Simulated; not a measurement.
`[F][GaH2]` + `B1CN1` → `[GaH2][N]1BC1` + H–F at 600 K and 1 bar (ligand exchange at a Ga–F bond).

Computed with an electronic-structure code on PBE0-D4/def2-TZVP structures; ΔE is electronic, products minus reactants. CBS: MP2 limit from def2 TZ/QZ plus the TZ coupled-cluster correction, frozen cores. This one scheme is used for every species. For Ga outer-core shells are correlated without core-valence functions, which leaves a few kJ/mol of doubt a bond. Scalar relativity is left out up to krypton.

| species | CCSD(T)/CBS energy (Eh) | H − E (kJ/mol) | S (J/(mol·K)) |
| --- | --- | --- | --- |
| `[F][GaH2]` | -2024.95631 | 68.4 | 292.7 |
| `B1CN1` | -119.91915 | 176.3 | 306.2 |
| `[GaH2][N]1BC1` | -2044.47092 | 204.0 | 399.2 |
| H–F | -100.39570 | 42.3 | 194.0 |

H − E and S are ideal-gas, rigid-rotor, harmonic terms from PBE0-D4/def2-TZVP. 1 Eh = 2625.50 kJ/mol, R = 8.31446 J/(mol·K).

By hand: ΔE, ΔH, ΔS and ΔG.

ΔE = (-2044.47092) + (-100.39570) − (-2024.95631) − (-119.91915) = 0.00884 Eh = 23.2 kJ/mol. Δ(H − E) = 204.0 + 42.3 − 68.4 − 176.3 = 1.6, so ΔH = 24.8 kJ/mol. ΔS = 399.2 + 194.0 − 292.7 − 306.2 = -5.7 J/(mol·K). ΔG = 24.8 − 600 × (-5.7)/1000 = 28.2 kJ/mol.

By hand: the equilibrium constant, and the temperature at which ΔG would vanish if ΔH and ΔS stayed fixed.

log₁₀ K = −ΔG/(RT ln 10) = -2.5. ΔH and −TΔS have one sign here, so there is no such temperature. One of them is within its doubt of zero, so this could turn.

The number of gas molecules stays the same, so ΔS is small and ΔH decides. A doubt of 5 kJ/mol in ΔE shifts log₁₀ K by 0.4 here. These are equilibria of isolated gas molecules and say nothing of rates. Largest T1 diagnostic: 0.014 (customary marks: 0.02 for closed shells, 0.045 for open ones).

Wall times of runs on species here (2 to 9 atoms): PBE0-D4/def2-TZVP relaxation (4 runs), 0.76 to 68 s each; PBE0-D4/def2-TZVP vibrational analysis (4 runs), 1.2 s to 3.1 min each. They ran on 2 threads of Arm Neoverse V1 or Intel Xeon Platinum 8581C (where recorded). Some hosts were shared, so the times are rough. The program was a development build.
